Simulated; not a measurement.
Species: SiI2, charge 0, singlet. Like other dihalosilylenes, it has a singlet ground state. SiI2 (SMILES I[Si]I).
B3LYP-D3(BJ)/def2-TZVP minimum from the program:
```xyz
3

Si     0.0759     0.0225     1.3688
I      1.0075    -1.6772    -0.2097
I     -1.0276     1.6712    -0.1519
```
Charge 0, spin multiplicity 1.

Total energies in def2-TZVPP, 18 correlated electrons, 23 frozen orbitals. Radicals and triplets start from unrestricted determinants; spin-orbit coupling is neglected. Cores are frozen in correlated methods (noble-gas shells, and filled d and f shells in the p block). Past Kr the def2 sets carry scalar-relativistic core potentials. Spin-orbit terms, left out, reach several kcal/mol for Br and I, and more for heavier atoms. The restricted determinant of I2Si (I[Si]I, singlet) is unstable towards broken spin symmetry in at least one set run.

| method | program | energy (Eh) | minus CCSDT(Q) (mEh) |
|---|---|---|---|
| HF | unnamed code | -882.31117 | 428.77 |
| MP2 | unnamed code | -882.68087 | 59.07 |
| CCSD | unnamed code | -882.71588 | 24.06 |
| CCSD(T) | unnamed code | -882.73714 | 2.79 |
| CCSDT(Q) | unnamed code | -882.73993 | 0.00 |

Rough core times of the program's runs on a shared machine: CCSD(T) under 20 s, CCSDT(Q) 30 min.
